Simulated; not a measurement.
Isolated molecules relaxed with PBE0-D4/def2-TZVP; ΔE leaves out vibrations. CCSD(T)/CBS adds triple-zeta CCSD(T) − MP2 to the extrapolated MP2 energy (def2 sets, frozen cores). For Ga outer-core shells are correlated without core-valence functions, which leaves a few kJ/mol of doubt a bond. Scalar relativity is left out up to krypton. Each species was taken in one conformer, which may not be the lowest.

`C[O][Ga]([O]C)[O]C` + `NCSS` → `CNCSS` + `C[O][Ga]([OH])[O]C`  (substitution at a C–O bond)

```tsv
species	HF/def2-TZVPP energy (Eh)
`C[O][Ga]([O]C)[O]C`	-2266.87514
`NCSS`	-890.34913
`CNCSS`	-929.38761
`C[O][Ga]([OH])[O]C`	-2227.84629
```

Task: Work out ΔE.

Result: ΔE = (-929.38761) + (-2227.84629) − (-2266.87514) − (-890.34913) = -0.00963 Eh = -25.3 kJ/mol. CCSD(T)/CBS gives -37.3 kJ/mol.

Largest T1 diagnostic among the species: 0.014.

In def2-TZVPP, CCSD(T) changes the Hartree–Fock value by −10.4 kJ/mol (the triples alone add −1.3 kJ/mol) and MP2 changes it by −15.8 kJ/mol.

Wall-clock times of runs on species here: PBE0-D4/def2-TZVP vibrational analysis (2 runs), 2 to 2.2 min each. They ran on 2 threads of AMD EPYC 7R13 or Arm Neoverse V2, plus one NVIDIA H100 GPU for one of the runs. Shared hosts and GPUs; development build.
